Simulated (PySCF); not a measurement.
C2H6BCl3S: core ionisation energies

B(SMe2)Cl3, C2H6BCl3S.
Bonds: B1–S2, B1–Cl11, B1–Cl12, B1–Cl13, S2–C3, S2–C4. Hydrogens: H5, H6, H7 on C3; H8, H9, H10 on C4.

Method: delta-SCF UKS SCAN, pcX-2 on the ionised atom, pcseg-1 elsewhere, spin-free X2C in PySCF 2.14.0. Vertical ΔSCF values, vacuum level as zero.

Problem. Give the core binding energies atom by atom.

Solution. 
```json
{"atom(s)": "B1", "bonded to": "3 Cl and S", "level": "B 1s", "binding energy (eV)": "198.41", "2p1/2 (eV)": "–", "count": "1"}
{"atom(s)": "Cl11/Cl12/Cl13", "bonded to": "B", "level": "Cl 2p3/2", "binding energy (eV)": "205.51", "2p1/2 (eV)": "207.17", "count": "3"}
{"atom(s)": "C3/C4", "bonded to": "S and 3 H", "level": "C 1s", "binding energy (eV)": "292.27", "2p1/2 (eV)": "–", "count": "2"}
{"atom(s)": "S2", "bonded to": "2 C and B", "level": "S 1s", "binding energy (eV)": "2479.19", "2p1/2 (eV)": "–", "count": "1"}
{"atom(s)": "Cl11/Cl12/Cl13", "bonded to": "B", "level": "Cl 1s", "binding energy (eV)": "2828.09", "2p1/2 (eV)": "–", "count": "3"}
```

Problem. Give the binding energy of C 1s of C3/C4 in hartree and in kJ/mol.

Solution. 292.27 eV = 10.7407 Eh = 28200 kJ/mol.

Problem. Which photon energy gives electrons from C 1s of C3/C4 a kinetic energy of 150 eV, and what is their de Broglie wavelength?

Solution. hν = 292.27 + 150 = 442.27 eV, recoil neglected; λ = 12.264 Å/√(E/eV) = 1.00 Å.

One atom of each set of topologically equivalent atoms was ionised and stands for the set; in this conformer not all members are related by symmetry, and their own values weren't computed. Not every level is listed. 2p3/2 and 2p1/2 are the ΔSCF energy of one spin-free 2p hole plus the eigenvalues of a spin–orbit and ligand-field matrix of the shell. 2p1/2 minus 2p3/2 (ligand field included): Cl 1.65 eV. Geometry: PBE0-D3(BJ)/def2-SVP; no solvent, vibrations or thermal averaging.

The PySCF run behind this (13 atoms in its input) needed 50 s of wall time on one thread of Arm Neoverse V1, with a peak memory of 0.72 GiB. The host was shared with other jobs.
